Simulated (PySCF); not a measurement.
Li (SMILES [Li]), doublet.

Input for PySCF:
```python
from pyscf import gto, scf

mol = gto.M(
    atom='''
Li    0.00000000    0.00000000    0.00000000
''',
    basis='sto-3g',
    spin=1,
    verbose=4,
)

mf = scf.UHF(mol)
mf.kernel()
```

Q: What does this run give for the number of basis functions, dipole moment, HOMO energy, <S^2>?

A: 
```
Property                     Result
-------------------------  --------
number of basis functions         5
dipole moment                0.00 D
HOMO energy                -4.90 eV
<S^2>                         0.750
```

These values belong to the state on which the SCF converged, which isn't shown to be the lowest.
